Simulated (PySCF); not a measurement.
A PySCF script (with the pyscf-properties extension) for the NMR shieldings of `C[C@@H]1C[C@@H]1[Al]([CH3])[Br]`, C$_{5}$H$_{10}$AlBr, on a GFN2-xTB geometry:

```python
import basis_set_exchange as bse
import numpy as np
from pyscf import gto, dft
from pyscf.prop import nmr

atoms = """
C    -1.631550    0.405574    0.697285
C    -1.574510   -0.308025   -0.627920
C    -0.665449   -1.473852   -0.792624
C    -0.334715   -0.164824   -1.491279
Al    1.156139    0.863037   -0.694677
C     2.461668    0.225569    0.660657
Br    1.376577    2.998464   -1.438336
H    -2.037956    1.409556    0.575950
H    -0.620534    0.489476    1.114592
H    -2.250537   -0.134234    1.413203
H    -2.530030   -0.348234   -1.139802
H    -0.992011   -2.315112   -1.387256
H    -0.064476   -1.759802    0.062148
H    -0.543612   -0.177024   -2.563924
H     2.814689    1.048377    1.294324
H     2.072827   -0.549966    1.327077
H     3.356482   -0.196951    0.189013
"""
names = dict.fromkeys(["C", "Al", "Br", "H"], "pcSseg-1")
basis = {el: gto.basis.parse(bse.get_basis(n, elements=[el], fmt="nwchem")) for el, n in names.items()}
mol = gto.M(atom=atoms, basis=basis, charge=0, verbose=0)
mf = dft.RKS(mol, xc="PBE0")
mf.grids.level = 2
mf.grids.alignment = dft.numint.BLKSIZE   # the property module wants whole blocks of grid points
mf.conv_tol = 1e-9
mf.kernel()

calc = nmr.RKS(mf)   # GIAO
C = mf.mo_coeff
Co = C[:, mf.mo_occ > 0]
resp = mf.gen_response(singlet=True, hermi=2)
def vind(x):   # induced exchange potential for any number of trial vectors
    d = np.einsum("pi,xij,qj->xpq", C, 2 * x.reshape(-1, C.shape[1], Co.shape[1]), Co, optimize=True)
    return np.einsum("xpq,pi,qj->xij", resp(d - d.transpose(0, 2, 1)), C, Co, optimize=True).ravel()
mo1, _ = nmr.rhf.solve_mo1(calc, with_cphf=vind)
sigma = calc.kernel(mo1)
for i, s in enumerate(sigma):   # ppm
    print("%2d %-2s %9.2f" % (i, mol.atom_pure_symbol(i), np.trace(s) / 3))
```

**Question.** Give the expected output.

**Answer.** 
```
 0 C     157.77
 1 C     173.43
 2 C     175.27
 3 C     174.98
 4 Al    310.79
 5 C     191.07
 6 Br   2521.82
 7 H      29.57
 8 H      32.16
 9 H      29.74
10 H      30.67
11 H      30.88
12 H      31.58
13 H      31.65
14 H      31.54
15 H      31.60
16 H      31.73
```

These numbers come from an equivalent density-fitted implementation of the same equations, which agrees with the script to about 0.01 ppm for H and up to a few tenths of a ppm for heavy atoms, so last digits may differ.

Relativistic effects, spin–orbit coupling among them, are left out; they matter for Br and for the light atoms bonded to it.

Size and cost of the density-fitted run: 200 basis functions, 42 s wall time on 1 thread of an Arm Neoverse V1, shared host; peak memory 0.95 GiB.
